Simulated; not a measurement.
The numbers below are computed, except where a source is named.
Correlation energies from several functionals, in hartree. Species: Eu [Xe] 4f7 6s2; Yb2+ [Xe] 4f14; Zn [Ar] 3d10 4s2; Fm21+ [Xe] 4f14 5d10 6s1; Bi3+ [Hg]. Level of theory: non-relativistic Kohn-Sham, exchange-only LDA, spin-polarised, spherical densities, point nucleus (a radial shooting solver on a logarithmic mesh with Libxc functionals). Every spin shell is full or empty, so the densities are truly spherical. Functionals are evaluated on that one density, not self-consistently.

functional       Eu     Yb2+       Zn    Fm21+     Bi3+
PW92        -6.1702  -7.0446  -2.6504  -9.2376  -8.5214
Wigner      -3.2892  -3.6929  -1.5839  -4.3431  -4.3533
PBE         -3.5186  -4.0921  -1.3984  -5.3076  -5.0096
PBEsol      -3.9669  -4.5920  -1.6054  -5.9356  -5.6044
LYP         -3.2441  -3.6912  -1.4292  -4.5625  -4.4172
P86         -3.9819  -4.6035  -1.5927  -6.0168  -5.6270
PW91        -3.7918  -4.3983  -1.5185  -5.7374  -5.3771
AM05        -5.7765  -6.6198  -2.4389  -8.7433  -8.0372
OP (B88)    -3.1533  -3.6182  -1.3739  -4.5195  -4.3370
TPSS        -3.5206  -4.0915  -1.4027  -5.3050  -5.0080
revTPSS     -3.5596  -4.1272  -1.4270  -5.3344  -5.0476
SCAN        -3.5675  -4.1495  -1.4241  -5.3096  -5.0390
r2SCAN      -3.5841  -4.1664  -1.4330  -5.3209  -5.0549
B95         -4.3403  -5.0809  -1.6734  -6.8828  -6.2479
Tao-Mo      -3.4217  -3.9956  -1.3335  -5.2055  -4.9015

Run times: 5 timed runs behind this took 0.24 to 0.41 s of wall time each (median 0.38 s), on one thread (processor not recorded).
